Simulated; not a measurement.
Reactions of `[AlH2][SiH2][GeH3]`.

Calculated with an electronic-structure code (gas phase, PBE0-D4/def2-TZVP geometries, no zero-point term in ΔE). CCSD(T)/CBS is the MP2 limit (def2-TZVPP, def2-QZVPP) plus CCSD(T) − MP2 in def2-TZVPP, frozen cores. This one scheme is used for every species. Double bonds are as drawn, so ΔE can hold a change between cis and trans. DFT in def2-TZVPP. For Br, Ge outer-core shells are correlated without core-valence functions, which leaves a few kJ/mol of doubt a bond. Scalar relativity is left out up to krypton. One conformer a species, not always the lowest.

| reaction | CCSD(T)/CBS(def2) (kJ/mol) |
| --- | --- |
| `[AlH2][SiH2][GeH3]` + `O[SiH](O)Br` → `O[SiH](Br)[O][AlH2]` + `[SiH3][GeH3]` | -156 |
| `[AlH2][SiH2][GeH3]` + `O[SiH2][AlH2]` → `[AlH2][O][SiH2][AlH2]` + `[SiH3][GeH3]` | -150 |
| `[AlH2][SiH2][GeH3]` + `O=C[SiH2]Br` → `O=C[SiH2][SiH2][AlH2]` + `[GeH3][Br]` | 29 |
| `[AlH2][SiH2][GeH3]` + `BBO` → `BB[O][AlH2]` + `[SiH3][GeH3]` | -127 |
| `[AlH2][SiH2][GeH3]` + CH₃OH → `CO[SiH2][GeH3]` + `[AlH3]` | -65 |
| `[AlH2][SiH2][GeH3]` + `BCO/C=N/C` → `BCO[SiH2][AlH2]` + `C/N=[CH]\[GeH3]` | ? |
| `[AlH2][SiH2][GeH3]` + `BO` → `BO[SiH2][GeH3]` + `[AlH3]` | -60 |
| `[AlH2][SiH2][GeH3]` + `O[SiH](O)/C=C/[SiH3]` → `[AlH2][SiH2][SiH3]` + `O[SiH](O)/C=[CH]\[GeH3]` | 29 |
| `[AlH2][SiH2][GeH3]` + CH₃NH₂ → `CN[SiH2][AlH2]` + GeH₄ | ? |
| `[AlH2][SiH2][GeH3]` + SiH₄ → `[SiH3][SiH2][GeH3]` + `[AlH3]` | ? |

Q: Fill in the missing values. (An estimate is asked.)

A: the program gave: `[AlH2][SiH2][GeH3]` + `BCO/C=N/C` → `BCO[SiH2][AlH2]` + `C/N=[CH]\[GeH3]`: -19.1 kJ/mol; `[AlH2][SiH2][GeH3]` + CH₃NH₂ → `CN[SiH2][AlH2]` + GeH₄: -1.9 kJ/mol; `[AlH2][SiH2][GeH3]` + SiH₄ → `[SiH3][SiH2][GeH3]` + `[AlH3]`: +8.7 kJ/mol.

Largest T1 diagnostic: 0.016, for `O=C[SiH2][SiH2][AlH2]`.

Wall times of runs on species here (4 to 14 atoms): PBE0-D4/def2-TZVPP single point (27 runs), 0.35 to 29 s each on 2 to 4 threads, plus one NVIDIA H100 GPU for 2 of the runs; PBE0-D4/def2-TZVP vibrational analysis (18 runs), 6 s to 2.8 min each on 2 to 4 threads. They ran on various AMD EPYC, Arm Neoverse and Intel Xeon processors (where recorded). Some hosts and some GPUs were shared with other jobs. The program was a development build.
